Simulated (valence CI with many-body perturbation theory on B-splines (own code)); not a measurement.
E1 transitions of Ds28+

Level of theory: relativistic CI+MBPT: four valence electrons over a frozen Dirac-Fock core [Xe] 4f14 5d10, radial functions for each j: 8 s, 8 p, 9 d, 9 f, 6 g, 3 h, 2 i, with the one-electron correlation potential Σ1 (screened to all orders), the two-electron term Σ2, the three-electron term Σ3, Breit, model QED; selected single and double excitations, second order for the rest, scaled by the run's own slope (own B-spline code, finite nucleus).

No measured spectrum was set against this ion. As an estimate, large intervals hold to a few tenths of a per cent, small ones and those within an open d or f shell to about a per cent. Core correlation moves these levels by up to 20000 cm⁻¹, and in measured spectra 5 to 20 % of such shifts remained as error; rates that hang on mixing are uncertain with them. The start configuration was taken from a lighter ion of the sequence.

Lines 101 to 150 of 202 in falling wavelength, among levels below 133660 cm⁻¹, chosen from the strongest by gf and those to the six lowest levels. Wavelengths and rates use the calculated energies. Electric multipoles are in the length gauge, E1 and E2 with the static RPA response of the core. Weak lines are less certain than strong ones. Lines between different terms over intervals too small for the method are left out, as are lines whose strength nearly cancels. Where a level lies close to another of its J and parity, the split of strength between their lines is uncertain. The highest levels of a list are the least certain.

Levels are named by their leading jj configuration (3d3/2^4 stands for four electrons in 3d with j = 3/2), which in mixed levels can hold well under half, so a name can repeat and another be missing. Letters in brackets count levels of one name in rising energy.

| λ vac (nm) | Upper | Lower | A (s⁻¹) | S (a.u.) with core polarisation | S without |
| --- | --- | --- | --- | --- | --- |
| 241.8 | (5f5/2^2 5f7/2 6s) J=1 [b] | (5f5/2^3 5f7/2) J=2 [b] | 1.52e+03 | 3.18e-05 | 4.60e-05 |
| 241.6 | (5f5/2^2 5f7/2 6s) J=1 [a] | (5f5/2^4) J=0 | 9.40e+02 | 1.96e-05 | 2.96e-05 |
| 238.4 | (5f5/2^3 5f7/2) J=4 [c] | (5f5/2^3 6s) J=3 | 3.84e+02 | 2.31e-05 | 3.31e-05 |
| 229.4 | (5f5/2^3 5f7/2) J=4 [a] | (5f5/2^3 6s) J=4 | 7.27e+02 | 3.90e-05 | 5.83e-05 |
| 227.5 | (5f5/2^2 5f7/2 6s) J=3 [c] | (5f5/2^3 5f7/2) J=3 [a] | 2.65e+03 | 1.08e-04 | 1.57e-04 |
| 226.8 | (5f5/2^2 5f7/2 6s) J=7 [b] | (5f5/2^3 5f7/2) J=8 | 7.17e+03 | 6.19e-04 | 9.12e-04 |
| 225.6 | (5f5/2^2 5f7/2 6s) J=4 [b] | (5f5/2^3 5f7/2) J=4 [a] | 7.97e+03 | 4.07e-04 | 5.99e-04 |
| 225.3 | (5f5/2^2 5f7/2 6s) J=3 [d] | (5f5/2^2 6s^2) J=4 | 7.48e+02 | 2.96e-05 | 4.23e-05 |
| 224.3 | (5f5/2^2 5f7/2 6s) J=2 [c] | (5f5/2^3 5f7/2) J=3 [b] | 1.65e+04 | 4.60e-04 | 6.79e-04 |
| 223.4 | (5f5/2^2 5f7/2 6s) J=5 [d] | (5f5/2^3 5f7/2) J=5 [b] | 6.49e+03 | 3.93e-04 | 5.82e-04 |
| 223.2 | (5f5/2^2 6s^2) J=2 | (5f5/2^3 6s) J=2 [a] | 1.33e+04 | 3.66e-04 | 5.47e-04 |
| 217.7 | (5f5/2^3 6s) J=3 | (5f5/2^4) J=2 | 7.81e+03 | 2.79e-04 | 4.06e-04 |
| 215.1 | (5f5/2^2 5f7/2 6s) J=5 [b] | (5f5/2^3 5f7/2) J=5 [a] | 9.65e+01 | 5.22e-06 | 7.89e-06 |
| 214.8 | (5f5/2^2 5f7/2 6s) J=2 [c] | (5f5/2^3 5f7/2) J=2 [a] | 4.88e+03 | 1.19e-04 | 1.76e-04 |
| 213.2 | (5f5/2^2 5f7/2 6s) J=3 [b] | (5f5/2^3 5f7/2) J=4 [a] | 6.14e+03 | 2.06e-04 | 3.04e-04 |
| 211.7 | (5f5/2^2 5f7/2 6s) J=7 [b] | (5f5/2^3 5f7/2) J=7 | 2.38e+03 | 1.67e-04 | 2.40e-04 |
| 210.5 | (5f5/2^2 5f7/2 6s) J=2 [c] | (5f5/2^3 5f7/2) J=3 [a] | 2.10e+03 | 4.84e-05 | 6.94e-05 |
| 207.6 | (5f5/2^2 5f7/2 6s) J=4 [c] | (5f5/2^3 5f7/2) J=4 [a] | 3.66e+03 | 1.46e-04 | 2.17e-04 |
| 202.3 | (5f5/2^2 5f7/2 6s) J=0 | (5f5/2^3 5f7/2) J=1 [a] | 2.42e+04 | 9.90e-05 | 1.44e-04 |
| 200.9 | (5f5/2^2 6s^2) J=2 | (5f5/2^3 6s) J=1 | 1.61e+04 | 3.22e-04 | 4.83e-04 |
| 198.0 | (5f5/2^2 5f7/2 6s) J=5 [d] | (5f5/2^2 6s^2) J=4 | 2.20e+03 | 9.27e-05 | 1.33e-04 |
| 194.1 | (5f5/2^2 6s^2) J=4 | (5f5/2^3 6s) J=5 | 1.01e+03 | 3.29e-05 | 4.87e-05 |
| 194.0 | (5f5/2^2 5f7/2 6s) J=1 [c] | (5f5/2^3 5f7/2) J=2 [b] | 4.19e+03 | 4.54e-05 | 6.72e-05 |
| 193.2 | (5f5/2^2 5f7/2 6s) J=3 [d] | (5f5/2^3 5f7/2) J=3 [b] | 4.03e+03 | 1.01e-04 | 1.50e-04 |
| 193.1 | (5f5/2^3 5f7/2) J=2 [c] | (5f5/2^3 6s) J=3 | 1.19e+03 | 2.11e-05 | 3.03e-05 |
| 192.0 | (5f5/2^2 5f7/2 6s) J=2 [d] | (5f5/2^3 5f7/2) J=2 [b] | 4.64e+03 | 8.10e-05 | 1.22e-04 |
| 191.2 | (5f5/2^3 5f7/2) J=3 [c] | (5f5/2^3 6s) J=3 | 1.14e+03 | 2.76e-05 | 3.96e-05 |
| 188.2 | (5f5/2^3 5f7/2) J=3 [a] | (5f5/2^3 6s) J=4 | 1.81e+00 | 4.17e-08 | 2.68e-08 |
| 186.8 | (5f5/2^2 5f7/2 6s) J=3 [c] | (5f5/2^3 5f7/2) J=4 [a] | 3.69e+03 | 8.31e-05 | 1.25e-04 |
| 182.9 | (5f5/2^2 5f7/2 6s) J=3 [d] | (5f5/2^3 5f7/2) J=3 [a] | 3.53e+04 | 7.47e-04 | 1.10e-03 |
| 180.7 | (5f5/2^2 5f7/2 6s) J=6 [c] | (5f5/2^3 5f7/2) J=6 [a] | 1.12e+03 | 4.23e-05 | 6.02e-05 |
| 179.6 | (5f5/2^2 5f7/2 6s) J=5 [c] | (5f5/2^3 5f7/2) J=6 [a] | 2.30e+03 | 7.23e-05 | 1.08e-04 |
| 179.3 | (5f5/2^2 5f7/2 6s) J=6 [b] | (5f5/2^3 5f7/2) J=5 [a] | 1.85e+02 | 6.83e-06 | 1.01e-05 |
| 178.6 | (5f5/2^2 5f7/2 6s) J=1 [b] | (5f5/2^3 5f7/2) J=1 [a] | 1.03e+04 | 8.65e-05 | 1.26e-04 |
| 178.4 | (5f5/2^3 5f7/2) J=3 [b] | (5f5/2^3 6s) J=4 | 3.74e+01 | 7.34e-07 | 1.07e-06 |
| 176.2 | (5f5/2^2 5f7/2 6s) J=4 [b] | (5f5/2^3 5f7/2) J=5 [a] | 2.67e+02 | 6.49e-06 | 9.55e-06 |
| 174.6 | (5f5/2^3 5f7/2) J=5 [b] | (5f5/2^3 6s) J=5 | 3.37e+01 | 9.73e-07 | 1.76e-06 |
| 174.3 | (5f5/2^2 5f7/2 6s) J=2 [d] | (5f5/2^3 5f7/2) J=3 [b] | 8.95e+03 | 1.17e-04 | 1.73e-04 |
| 170.1 | (5f5/2^2 5f7/2 6s) J=1 [c] | (5f5/2^3 5f7/2) J=2 [a] | 5.02e+03 | 3.65e-05 | 5.36e-05 |
| 169.6 | (5f5/2^3 5f7/2) J=1 [b] | (5f5/2^3 6s) J=1 | 1.82e+03 | 1.31e-05 | 1.84e-05 |
| 169.1 | (5f5/2^2 5f7/2^2) J=3 | (5f5/2^3 6s) J=3 | 1.13e+04 | 1.89e-04 | 2.81e-04 |
| 168.5 | (5f5/2^2 5f7/2 6s) J=2 [d] | (5f5/2^3 5f7/2) J=2 [a] | 2.21e+04 | 2.61e-04 | 3.83e-04 |
| 168.2 | (5f5/2^3 5f7/2) J=3 [c] | (5f5/2^3 6s) J=2 [b] | 1.38e+03 | 2.28e-05 | 3.44e-05 |
| 165.9 | (5f5/2^2 5f7/2 6s) J=2 [d] | (5f5/2^3 5f7/2) J=3 [a] | 1.70e+04 | 1.92e-04 | 2.86e-04 |
| 165.0 | (5f5/2^2 5f7/2 6s) J=4 [c] | (5f5/2^3 5f7/2) J=5 [a] | 2.00e-02 | 3.99e-10 | 1.81e-09 |
| 163.9 | (5f5/2^2 5f7/2 6s) J=5 [c] | (5f5/2^3 5f7/2) J=4 [a] | 2.76e+03 | 6.59e-05 | 9.80e-05 |
| 157.7 | (5f5/2^2 6s^2) J=4 | (5f5/2^3 6s) J=4 | 7.80e+03 | 1.36e-04 | 2.02e-04 |
| 153.8 | (5f5/2^2 5f7/2 6s) J=5 [d] | (5f5/2^3 5f7/2) J=6 [a] | 4.03e+03 | 7.96e-05 | 1.18e-04 |
| 152.5 | (5f5/2^3 6s) J=3 | (5f5/2^4) J=4 | 7.70e-01 | 9.44e-09 | 6.23e-08 |
| 152.3 | (5f5/2^2 5f7/2^2) J=2 [b] | (5f5/2^3 6s) J=3 | 3.84e+03 | 3.35e-05 | 5.12e-05 |

Timing: the run behind this took 8.1 min of wall time on one thread of Intel Xeon at 2.3 GHz. The host was shared, so the time is rough.
